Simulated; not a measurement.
Reactions of `[CH3][AlH][CH2]CCl`.

Gas-phase electronic energies from the program, PBE0-D4/def2-TZVP geometries. CBS: MP2 limit from def2 TZ/QZ plus the TZ coupled-cluster correction, frozen cores. This one scheme is used for every species. Functionals use def2-TZVPP. B3LYP here is the variant with VWN-RPA as its local correlation; programs differ in this. Elements past krypton have def2 core potentials. For Se, Te outer-core shells are correlated without core-valence functions, which leaves a few kJ/mol of doubt a bond. Scalar relativity is left out up to krypton. One conformer a species, not always the lowest.

```
                                                                       reaction  PBE-D4 (kJ/mol)  HF/CBS(def2) (kJ/mol)  B3LYP-D4 (kJ/mol)  CCSD(T)/CBS(def2) (kJ/mol)
                   `[CH3][AlH][CH2]CCl` + `C[SeH]` → `[CH3][AlH][Se]C` + `CCCl`             -130                   -139               -131                        -135
                  `[CH3][AlH][CH2]CCl` + `C#CO` → `C#CO[CH2][AlH][CH3]` + `CCl`               19                     32                 24                          25
         `[CH3][AlH][CH2]CCl` + `[SiH3][TeH]` → `[CH3][AlH][Te][SiH3]` + `CCCl`             -138                   -145               -137                        -144
`[CH3][AlH][CH2]CCl` + `CO[SiH2][SiH3]` → `[CH3][AlH][O][SiH2][SiH3]` + `CCCCl`             -215                   -236               -227                        -232
                       `[CH3][AlH][CH2]CCl` + `OCF` → `FCOCCCl` + `[CH3][AlH2]`               74                     54                 68                          73
      `[CH3][AlH][CH2]CCl` + `CC(=N)[SeH]` → `[CH3][AlH][C](=N)[SeH]` + `CCCCl`                8                      9                  6                           5
                 `[CH3][AlH][CH2]CCl` + `COC=O` → `[CH3][AlH][CH]=O` + `COCCCl`              149                    133                141                         137
                     `[CH3][AlH][CH2]CCl` + CH₃OH → `CO[CH2][AlH][CH3]` + `CCl`               57                     59                 55                          65
                      `[CH3][AlH][CH2]CCl` + SiH₄ → `[CH3][AlH][SiH3]` + `CCCl`              -20                    -13                -10                         -11
                     `[CH3][AlH][CH2]CCl` + `C=C` → `C=[CH][AlH][CH3]` + `CCCl`              -13                    -23                -16                         -16
```

Largest T1 diagnostic: 0.015, for `COC=O`.

Wall times of runs on species here (5 to 14 atoms): PBE-D4/def2-TZVPP single point (26 runs), 0.5 to 4.3 s each; PBE0-D4/def2-TZVPP single point (26 runs), 0.45 to 6 s each; B3LYP-D4/def2-TZVPP single point (26 runs), 0.65 to 9.5 s each; PBE0-D4/def2-TZVP relaxation (26 runs), 2 s to 2.1 min each; CCSD(T)/def2-TZVPP single point (26 runs), 1 s to 18 min each; PBE0-D4/def2-TZVP vibrational analysis (20 runs), 9 s to 3.9 min each. They ran on 2 to 4 threads of various AMD EPYC and Arm Neoverse processors (where recorded). Some hosts were shared, and the program was a development build.
